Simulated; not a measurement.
Consider the formal hydrolysis of the Al–S bond: `C[CH](C)[AlH][SH]` + H₂O → `C[CH](C)[AlH][OH]` + H₂S.

Computed with an electronic-structure code on PBE0-D4/def2-TZVP structures; ΔE is electronic, products minus reactants. CCSD(T)/CBS adds triple-zeta CCSD(T) − MP2 to the extrapolated MP2 energy (def2 sets, frozen cores). This one scheme is used for every species. DFT in def2-TZVPP. Each species was taken in one conformer, which may not be the lowest.

`C[CH](C)[AlH][SH]`:

```xyz
14

C    -1.408    0.431   -0.815
C    -0.348   -0.444   -0.140
C     0.950   -0.459   -0.940
Al   -0.148    0.076    1.746
S     1.794    0.661    2.568
H    -1.080    1.473   -0.892
H    -2.360    0.426   -0.276
H    -1.611    0.088   -1.837
H    -0.742   -1.471   -0.108
H     0.777   -0.785   -1.973
H     1.697   -1.132   -0.509
H     1.399    0.538   -0.995
H    -1.362    0.128    2.764
H     2.443    0.471    1.406
```

H₂O:

```xyz
3

O     0.197    0.335   -0.027
H    -0.163   -0.069    0.766
H    -0.034   -0.265   -0.739
```

`C[CH](C)[AlH][OH]`:

Cartesian coordinates in Å:
```
C 0.541 -1.595 -0.286
C -0.209 -0.396 0.296
C 0.622 0.330 1.352
Al -0.902 0.792 -1.101
O -0.990 2.453 -0.745
H 1.469 -1.287 -0.779
H -0.052 -2.141 -1.025
H 0.823 -2.307 0.499
H -1.112 -0.787 0.793
H 1.549 0.726 0.926
H 0.086 1.174 1.790
H 0.908 -0.347 2.167
H -1.401 0.287 -2.526
H -1.333 3.098 -1.361
```

H₂S:

Cartesian coordinates in Å:
```
S 0.380 -0.447 -0.200
H 0.566 0.817 0.208
H -0.946 -0.370 -0.008
```

```tsv
level	ΔE (eV)
BHLYP-D4	-0.22
SCS-MP2/def2-TZVPP	-0.23
CCSD/def2-TZVPP	-0.22
CCSD(T)/def2-TZVPP	-0.20
```

Q: What does CCSD(T)/CBS give? (Best estimate.)

A: The calculation gave: -0.16 eV. The listed levels differ from it by -0.06, -0.07, -0.06, -0.04 eV.

Largest T1 diagnostic among the species: 0.011.

The D4 term adds +0.06 eV with B3LYP and +0.03 eV with PBE0; it sums over pairs of atoms, weighted by their polarisabilities, and B3LYP, whose exchange is more repulsive, gets the larger term. Leaving LDA and LC-ωPBE aside and taking each functional with its dispersion term where it has one, the values, not all of them listed here, spread over 0.19 eV, from CAM-B3LYP-D4 to HSE06-D4.

B3LYP here is the variant with VWN-RPA as its local correlation; programs differ in this.

CCSD(T)/CBS has its own doubt, a few kJ/mol and more with outer-core shells, so smaller differences from it don't rank the levels.

Wall-clock times of runs on species here (3 to 14 atoms): PBE0-D4/def2-TZVPP single point (4 runs), 0.2 to 4.7 s each on 2 to 4 threads; CAM-B3LYP-D4/def2-TZVPP single point (4 runs), 0.25 to 6 s each on 2 to 4 threads; LC-wPBE/def2-TZVPP single point, 3.9 s on 4 threads; BHLYP-D4/def2-TZVPP single point (4 runs), 0.25 to 75 s each on 2 to 4 threads; PBE0-D4/def2-TZVP vibrational analysis (4 runs), 0.8 s to 4.6 min each on 2 to 4 threads; CCSD(T)/def2-TZVPP single point (4 runs), 0.3 s to 15 min each on 2 to 4 threads. They ran on AMD EPYC 7B13 or Arm Neoverse V1 (where recorded). Some hosts were shared, and the program was a development build.
